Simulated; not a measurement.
Results of a calculation; reference values are marked as such.
Removal energies from the thorium ion Th+, [Rn] 5f(5/2: 1, 7/2: 0) 7s2, by Delta-SCF beside the eigenvalue of the level emptied. Code: a radial shooting solver on a logarithmic mesh with Libxc functionals. Model: Dirac Kohn-Sham, relativistic LDA (MacDonald-Vosko exchange, VWN5 correlation), spin-unpolarised, spherical densities, finite nucleus; Fermi nuclear charge, rms radius of each element as measured or else 0.836 A^(1/3) + 0.57 fm. Sub-shells are occupied by j as written (lower j first in brackets).

removed from                             final configuration  Delta-SCF (eV)  -eigenvalue (eV)
7s1/2                            [Rn] 5f(5/2: 1, 7/2: 0) 7s1          12.466             9.696
5f5/2                                               [Rn] 7s2          14.422             8.739
6p3/2         [Hg] 5f(5/2: 1, 7/2: 0) 6p(1/2: 2, 3/2: 3) 7s2          31.410            26.569
6p1/2         [Hg] 5f(5/2: 1, 7/2: 0) 6p(1/2: 1, 3/2: 4) 7s2          39.393            34.111

Run times: 5 timed runs behind this needed 0.15 to 0.22 s of wall time each (median 0.15 s), on one thread (processor not recorded).
